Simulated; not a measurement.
Bonds to the group Y in Y-SnCl3. Gas-phase values, no solvent. Each species was relaxed from one start; no search for lower structures was made at this level. In the def2 sets, heavy atoms carry core potentials. Strings in code marks are SMILES.

The dipole moment from two functionals at the same geometries (PBE0-D3(BJ)/def2-SVP), both: PBE-D3(BJ)/def2-TZVP and CAM-B3LYP-D3(BJ)/def2-TZVP.

| species | PBE-D3(BJ)/def2-TZVP (D) | CAM-B3LYP-D3(BJ)/def2-TZVP (D) |
|---|---|---|
| group removed as a radical (`[Sn]([Cl])([Cl])[Cl]`) | 1.93 | 2.22 |
| Y = methyl (`[CH3][Sn]([Cl])([Cl])[Cl]`) | 3.41 | 3.52 |
| Y = isopropyl | 4.17 | 4.20 |
| Y = tert-butyl (`[Cl][Sn]([Cl])([C](C)(C)C)[Cl]`) | 4.38 | 4.40 |
| Y = trifluoromethyl (`F[C](F)(F)[Sn]([Cl])([Cl])[Cl]`) | 0.86 | 0.48 |
| Y = 2,2,2-trifluoroethyl (`FC(F)(F)[CH2][Sn]([Cl])([Cl])[Cl]`) | 2.27 | 2.33 |

Over these rows, drawn at random from the members with no instability flagged (it was tested for open shells, ions and some series alone), PBE minus CAM-B3LYP-D3(BJ): mean -0.02 D, from -0.30 D to +0.38 D.
